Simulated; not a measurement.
`Cl[BH][ZnH]` + `BS` → `B[S][ZnH]` + `BCl` at 400 K and 1 bar (cleavage of the Zn–B bond).

Gas-phase electronic energies from the program, PBE0-D4/def2-TZVP geometries. CCSD(T)/CBS adds triple-zeta CCSD(T) − MP2 to the extrapolated MP2 energy (def2 sets, frozen cores). This one scheme is used for every species. Scalar relativity is left out up to krypton.

| species | CCSD(T)/CBS energy (Eh) | H − E (kJ/mol) | S (J/(mol·K)) |
| --- | --- | --- | --- |
| `Cl[BH][ZnH]` | -2264.14522 | 72.3 | 319.6 |
| `BS` | -424.38198 | 95.9 | 260.4 |
| `B[S][ZnH]` | -2202.78318 | 99.3 | 329.5 |
| `BCl` | -485.78909 | 70.2 | 247.0 |

H − E and S are ideal-gas, rigid-rotor, harmonic terms from PBE0-D4/def2-TZVP. 1 Eh = 2625.50 kJ/mol, R = 8.31446 J/(mol·K).

**Question.** By hand: ΔE, ΔH, ΔS and ΔG.

**Answer.** ΔE = (-2202.78318) + (-485.78909) − (-2264.14522) − (-424.38198) = -0.04507 Eh = -118.3 kJ/mol. Δ(H − E) = 99.3 + 70.2 − 72.3 − 95.9 = 1.3, so ΔH = -117.0 kJ/mol. ΔS = 329.5 + 247.0 − 319.6 − 260.4 = -3.5 J/(mol·K). ΔG = -117.0 − 400 × (-3.5)/1000 = -115.6 kJ/mol.

**Question.** By hand: the equilibrium constant, and the temperature at which ΔG would vanish if ΔH and ΔS stayed fixed.

**Answer.** log₁₀ K = −ΔG/(RT ln 10) = 15.1. ΔG = 0 at ΔH/ΔS = 33429 K, far beyond where these terms or the molecules hold.

The number of gas molecules stays the same, so ΔS is small and ΔH decides. A doubt of 5 kJ/mol in ΔE shifts log₁₀ K by 0.7 here. These are equilibria of isolated gas molecules and say nothing of rates. Largest T1 diagnostic: 0.017 (customary marks: 0.02 for closed shells, 0.045 for open ones).

Wall-clock times of runs on species here (4 to 6 atoms): PBE0-D4/def2-TZVP relaxation (4 runs), 3.1 to 28 s each; PBE0-D4/def2-TZVP vibrational analysis (4 runs), 3.1 to 59 s each. They ran on 2 threads of AMD EPYC 7R13 or Arm Neoverse V1 (where recorded). Some hosts were shared, and the program was a development build.
